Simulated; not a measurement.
Results of a calculation; reference values are marked as such.
Question: Ds, 110 electrons, occupied as [Rn] 5f14 6d8 7s2 (a chosen configuration; the ground configuration is not known). Code: a radial shooting solver on a logarithmic mesh with Libxc functionals. Model: scalar-relativistic Kohn-Sham, PBEsol, spin-polarised, spherical densities, point nucleus; open shells are filled with parallel spins first (spin-orbit coupling, left out, can overturn this in heavy ions). Some entries of the table are withheld. Estimate them.

| orbital | occ. | eigenvalue (eV) | <1/r> (bohr^-1) | <r> (bohr) |
|---|---|---|---|---|
| 1s down | 1 | -184176.2 | 182.7 | 0.01008 |
| 1s up | 1 | -184176.2 | 182.7 | 0.01008 |
| 2s up | 1 | -37165.06 | 42.96 | 0.04237 |
| 2s down | 1 | -37165.00 | 42.96 | 0.04237 |
| 2p up | 3 | -28079.18 | 30.60 | 0.04256 |
| 2p down | 3 | -28079.13 | 30.60 | 0.04256 |
| 3s up | 1 | -9898.439 | 15.30 | 0.1106 |
| 3s down | 1 | -9898.413 | 15.30 | 0.1106 |
| 3p up | 3 | -7473.334 | 11.96 | 0.1202 |
| 3p down | 3 | -7473.308 | 11.96 | 0.1202 |
| 3d up | 5 | -5985.279 | 10.80 | 0.1108 |
| 3d down | 5 | -5985.235 | 10.80 | 0.1108 |
| 4s up | 1 | -2792.126 | 6.672 | 0.2362 |
| 4s down | 1 | -2792.075 | 6.672 | 0.2362 |
| 4p up | 3 | -2009.077 | 5.422 | 0.2648 |
| 4p down | 3 | -2009.029 | 5.422 | 0.2648 |
| 4d up | 5 | -1442.702 | 4.857 | 0.2734 |
| 4d down | 5 | -1442.647 | 4.857 | 0.2734 |
| 4f up | 7 | -908.5402 | 4.502 | 0.2602 |
| 4f down | 7 | -908.4870 | 4.502 | 0.2602 |
| 5s up | 1 | -706.8718 | 3.145 | 0.4680 |
| 5s down | 1 | -706.7530 | 3.145 | 0.4681 |
| 5p up | 3 | -448.2961 | 2.568 | 0.5419 |
| 5p down | 3 | -448.1901 | 2.568 | 0.5420 |
| 5d up | 5 | -244.1392 | 2.186 | 0.6139 |
| 5d down | 5 | -244.0315 | 2.186 | 0.6138 |
| 6s up | 1 | -121.2121 | 1.405 | 0.9706 |
| 6s down | 1 | -120.7542 | 1.408 | 0.9687 |
| 5f up | 7 | -57.1697 | 1.728 | 0.7527 |
| 5f down | 7 | -56.9518 | 1.731 | 0.7511 |
| 6p up | 3 | -54.4344 | 1.068 | 1.228 |
| 6p down | 3 | -53.5793 | 1.072 | 1.225 |
| 7s up | 1 | (1) | 0.4956 | 2.564 |
| 7s down | 1 | (2) | 0.4860 | 2.613 |
| 6d up | 5 | (3) | 0.6887 | 1.887 |
| 6d down | 3 | (4) | 0.6828 | 1.915 |

Answer: 
(1) 7s up eigenvalue (eV): -9.0052
(2) 7s down eigenvalue (eV): -8.2320
(3) 6d up eigenvalue (eV): -7.0783
(4) 6d down eigenvalue (eV): -6.0500

The run behind this took 0.42 s of wall time on one thread (processor not recorded).
